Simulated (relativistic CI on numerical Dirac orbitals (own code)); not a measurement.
# Inner-shell lines of Mt95+

Computed by Dirac-Coulomb-Breit CI, separate exchange-only KLI orbitals for each configuration, QED by a radiative potential, valence Slater integrals scaled by 0.85 (own radial code, finite nucleus).

Configurations in the expansion (outside the closed core 1s2 2s2): 2p6.3s2.3p2, 2p5.3s2.3p2.3d, 2p5.3s2.3p2.4s, 2p5.3s2.3p2.4d, 2p5.3s.3p3.4s, 2p6.3s.3p3. Levels of other configurations are missing.

The table holds the strongest lines. The upper levels have an inner-shell vacancy. Auger decay, open to those above the ionisation limit, is not computed, and radiative decays to configurations outside the model are missing too. Absolute energies can be off by a few tenths of a per cent, and at this charge the scaling can make term splittings too narrow, so close lines can change order. LS names give the leading component, which can be well under half, for lower levels too. Brackets number the levels in order of energy.

```csv
λ (Å),Upper,Lower,A (s⁻¹),gA (s⁻¹)
0.592283,2p5.3s2.3p2.3d 3D°_3 [67],2p6.3s2.3p2 1D_2 [3],3.52e+15,2.46e+16
0.59209,2p5.3s2.3p2.3d 3P°_2 [66],2p6.3s2.3p2 3P_1 [2],6.25e+15,3.12e+16
0.592006,2p5.3s2.3p2.3d 3D°_1 [23],2p6.3s2.3p2 3P_0 [1],1.33e+16,3.99e+16
0.591989,2p5.3s2.3p2.3d 3D°_3 [106],2p6.3s2.3p2 3P_2 [6],5.05e+15,3.53e+16
0.59148,2p5.3s2.3p2.3d 1F°_3 [72],2p6.3s2.3p2 1D_2 [3],8.12e+15,5.68e+16
0.591389,2p5.3s2.3p2.3d 3P°_2 [70],2p6.3s2.3p2 3P_1 [2],4.25e+15,2.13e+16
0.591351,2p5.3s2.3p2.3d 3D°_1 [71],2p6.3s2.3p2 3P_1 [2],1.09e+16,3.27e+16
0.591339,2p5.3s2.3p2.3d 1D°_2 [74],2p6.3s2.3p2 1D_2 [3],1.08e+16,5.42e+16
0.591319,2p5.3s2.3p2.3d 1P°_1 [75],2p6.3s2.3p2 1D_2 [3],1.10e+16,3.30e+16
0.591172,2p5.3s2.3p2.3d 3D°_3 [112],2p6.3s2.3p2 3P_2 [6],3.82e+15,2.67e+16
0.591043,2p5.3s2.3p2.3d 1P°_1 [117],2p6.3s2.3p2 1S_0 [7],1.24e+16,3.72e+16
0.590833,2p5.3s2.3p2.3d 3P°_2 [114],2p6.3s2.3p2 3P_2 [6],1.14e+16,5.71e+16
0.590699,2p5.3s2.3p2.3d 3P°_1 [115],2p6.3s2.3p2 3P_2 [6],1.17e+16,3.50e+16
0.589819,2p5.3s2.3p2.3d 3D°_3 [118],2p6.3s2.3p2 3P_2 [6],3.09e+15,2.16e+16
0.453838,2p5.3s2.3p2.4d 3D°_1 [127],2p6.3s2.3p2 3P_0 [1],4.50e+15,1.35e+16
0.453429,2p5.3s2.3p2.4d 3D°_2 [194],2p6.3s2.3p2 3P_1 [2],2.71e+15,1.35e+16
0.453242,2p5.3s2.3p2.4d 1F°_3 [208],2p6.3s2.3p2 1D_2 [3],2.25e+15,1.58e+16
0.452971,2p5.3s2.3p2.4d 3D°_3 [305],2p6.3s2.3p2 3P_2 [6],2.48e+15,1.74e+16
0.452892,2p5.3s2.3p2.4d 3P°_2 [306],2p6.3s2.3p2 3P_2 [6],3.59e+15,1.80e+16
0.416233,2p5.3s2.3p2.3d 3D°_2 [281],2p6.3s2.3p2 1D_2 [3],3.62e+15,1.81e+16
0.416177,2p5.3s2.3p2.3d 3D°_1 [179],2p6.3s2.3p2 3P_0 [1],9.45e+15,2.84e+16
0.41616,2p5.3s2.3p2.3d 3G°_3 [283],2p6.3s2.3p2 1D_2 [3],7.13e+15,4.99e+16
0.416158,2p5.3s2.3p2.3d 3D°_1 [280],2p6.3s2.3p2 3P_1 [2],7.65e+15,2.30e+16
0.416078,2p5.3s2.3p2.3d 3D°_2 [281],2p6.3s2.3p2 3P_1 [2],4.15e+15,2.07e+16
0.415779,2p5.3s2.3p2.3d 3P°_2 [287],2p6.3s2.3p2 1D_2 [3],4.60e+15,2.30e+16
0.415724,2p5.3s2.3p2.3d 3P°_1 [288],2p6.3s2.3p2 1D_2 [3],8.97e+15,2.69e+16
0.415624,2p5.3s2.3p2.3d 3P°_2 [287],2p6.3s2.3p2 3P_1 [2],4.78e+15,2.39e+16
0.415547,2p5.3s2.3p2.3d 3P°_1 [351],2p6.3s2.3p2 3P_2 [6],8.71e+15,2.61e+16
0.415526,2p5.3s2.3p2.3d 3D°_2 [352],2p6.3s2.3p2 3P_2 [6],8.03e+15,4.02e+16
0.415472,2p5.3s2.3p2.3d 3D°_3 [353],2p6.3s2.3p2 3P_2 [6],9.40e+15,6.58e+16
0.415461,2p5.3s2.3p2.3d 3D°_1 [355],2p6.3s2.3p2 1S_0 [7],8.90e+15,2.67e+16
0.414969,2p5.3s2.3p2.3d 3F°_3 [291],2p6.3s2.3p2 1D_2 [3],2.26e+15,1.58e+16
0.339699,2p5.3s2.3p2.4d 3G°_3 [397],2p6.3s2.3p2 1D_2 [3],2.09e+15,1.46e+16
0.339164,2p5.3s2.3p2.4d 3D°_2 [454],2p6.3s2.3p2 3P_2 [6],3.34e+15,1.67e+16
0.339154,2p5.3s2.3p2.4d 3D°_3 [455],2p6.3s2.3p2 3P_2 [6],3.56e+15,2.49e+16
```

Timing: the calculation behind this took 5.1 s of wall time on one thread (processor not recorded).
